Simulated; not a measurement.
Results of a calculation; reference values are marked as such.
Task: Code: a radial shooting solver on a logarithmic mesh with Libxc functionals. Model: non-relativistic Kohn-Sham, LDA (Slater exchange, Perdew-Wang correlation), spin-polarised, spherical densities, point nucleus; open shells are filled with parallel spins first (spin-orbit coupling, left out, can overturn this in heavy ions). Response by self-consistent Sternheimer equations with the Hartree and adiabatic LDA kernel. For heavy and open-shell atoms this level of theory can miss by tens of per cent. Estimate the static dipole polarisabilities of Sb2+ ([Kr] 4d10 5s2 5p1) and Es3+ ([Rn] 5f10) and the C6 coefficients of the three pairs.

Result: alpha = 16.52 and 7.045 bohr^3; C6 = 103.7 (Sb2+-Sb2+), 67.15 (Sb2+-Es3+), 51.16 (Es3+-Es3+) hartree bohr^6.

Cost: of two timed runs behind this, the shorter needed 2.6 s of wall time and the longer 4.3 s, on one thread (processor not recorded).
